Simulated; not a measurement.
A set of 12 reactions (ligand exchange), with CCSD(T)/CBS values in kJ/mol:

```
                                                                                reaction      ΔE
                                       `[CH3][SbH][SeH]` + H₂S → `[CH3][SbH][SH]` + H₂Se    24.2
                                        `COB(C)[SiH3]` + CH₃NH₂ → `CNB(C)[SiH3]` + CH₃OH    -5.6
                           `[AlH2][CH2][SiH2][GeH3]` + H–F → `F[SiH2][CH2][AlH2]` + GeH₄  -112.3
                                     `O[SiH2][O][ZnH]` + `BS` → `B[S][ZnH]` + `O[SiH2]O`   -15.9
                       `[OH][GeH2][B](O)Cl` + `O[SiH3]` → `OB(Cl)O[SiH3]` + `[OH][GeH3]`  -132.4
                             `F[SiH2]C[SiH](F)F` + `C#CO` → `C#CO[SiH2]F` + `C[SiH](F)F`   -96.7
              `N[SiH](F)/N=C/F` + `[NH2][GeH2][OH]` → `[NH2][GeH2][O][SiH](N)F` + `N=CF`   -79.1
                                      `N[SiH](F)/N=C/F` + CH₃OH → `CO[SiH](N)F` + `N=CF`   -49.6
             `[AlH2][CH2][SiH2][GeH3]` + `NC(O)=S` → `NC(=S)[O][AlH2]` + `C[SiH2][GeH3]`   -89.7
`[SiH3][GeH2][SiH2]Cl` + `C[NH][GeH2][Cl]` → `C[N]([SiH2]Cl)[GeH2][Cl]` + `[SiH3][GeH3]`   -49.5
                                             `P[SiH2]C1CC1` + NH₃ → `N[SiH2]P` + `C1CC1`   -34.0
                                 `[SiH3][SiH2]B[SeH]` + H–F → `FB[SeH]` + `[SiH3][SiH3]`  -119.8
```

Isolated molecules relaxed with PBE0-D4/def2-TZVP; ΔE leaves out vibrations. CCSD(T)/CBS adds triple-zeta CCSD(T) − MP2 to the extrapolated MP2 energy (def2 sets, frozen cores). This one scheme is used for every species. Double bonds are as drawn, so ΔE can hold a change between cis and trans. Functionals use def2-TZVPP. Elements past krypton have def2 core potentials. For Ge, Sb, Se outer-core shells are correlated without core-valence functions, which leaves a few kJ/mol of doubt a bond. Scalar relativity is left out up to krypton. One conformer a species, not always the lowest.

**Question.** Give the mean, mean absolute and largest difference (level minus CCSD(T)/CBS, kJ/mol) for: r2SCAN-D4, PBE0-D4, ωB97X-V, ωB97M-V, PBE0, HF/def2-TZVPP, MP2/def2-TZVPP, SCS-MP2/def2-TZVPP, CCSD/def2-TZVPP, MP2/def2-QZVPP, SCS-MP2/def2-QZVPP, HF/CBS(def2), MP2/CBS(def2), CCSD/CBS(def2). (Estimate.)

**Answer.** The program gave:
```json
{"level": "r2SCAN-D4", "mean": "-0.3", "mean absolute": "3.3", "largest": "-9.6"}
{"level": "PBE0-D4", "mean": "4.3", "mean absolute": "6.2", "largest": "14.8"}
{"level": "ωB97X-V", "mean": "-1.9", "mean absolute": "4.1", "largest": "-14.0"}
{"level": "ωB97M-V", "mean": "-2.2", "mean absolute": "4.4", "largest": "-15.2"}
{"level": "PBE0", "mean": "2.7", "mean absolute": "6.0", "largest": "14.2"}
{"level": "HF/def2-TZVPP", "mean": "-16.4", "mean absolute": "19.0", "largest": "-55.4"}
{"level": "MP2/def2-TZVPP", "mean": "-2.1", "mean absolute": "2.8", "largest": "-7.8"}
{"level": "SCS-MP2/def2-TZVPP", "mean": "-4.9", "mean absolute": "6.2", "largest": "-16.3"}
{"level": "CCSD/def2-TZVPP", "mean": "-3.7", "mean absolute": "4.9", "largest": "-10.4"}
{"level": "MP2/def2-QZVPP", "mean": "-1.4", "mean absolute": "2.4", "largest": "-6.4"}
{"level": "SCS-MP2/def2-QZVPP", "mean": "-4.4", "mean absolute": "5.5", "largest": "-16.0"}
{"level": "HF/CBS(def2)", "mean": "-17.4", "mean absolute": "20.5", "largest": "-59.1"}
{"level": "MP2/CBS(def2)", "mean": "-0.3", "mean absolute": "2.2", "largest": "-4.4"}
{"level": "CCSD/CBS(def2)", "mean": "-2.0", "mean absolute": "2.5", "largest": "-7.1"}
```

The largest T1 diagnostic in the set is 0.017, for `B[S][ZnH]` (customary mark 0.02).

CCSD(T)/CBS is a level of theory with its own doubt, and the functionals carry their triple-zeta basis error, so these figures describe this set and don't rank the functionals.

Wall-clock times of runs on species here (2 to 15 atoms): PBE0-D4/def2-TZVPP single point (43 runs), 0.15 to 11 s each on 2 to 4 threads, plus one NVIDIA H100 GPU for 2 of the runs; B97M-V/def2-TZVPP single point (40 runs), 0.45 to 23 s each on 2 to 4 threads; wB97M-V/def2-TZVPP single point (43 runs), 0.55 to 35 s each on 2 to 4 threads, plus one NVIDIA H100 GPU for 2 of the runs; MP2/def2-QZVPP single point (31 runs), 4.3 to 58 s each on 2 to 4 threads, plus one NVIDIA H100 GPU for 2 of the runs; PBE0-D4/def2-TZVP relaxation (43 runs), 0.6 s to 2.6 min each on 2 to 4 threads, plus one NVIDIA H100 GPU for 2 of the runs; PBE0-D4/def2-TZVP vibrational analysis (40 runs), 1.2 s to 4.5 min each on 2 to 4 threads. They ran on various AMD EPYC, Arm Neoverse and Intel Xeon processors (where recorded). Some hosts and some GPUs were shared with other jobs. The program was a development build.
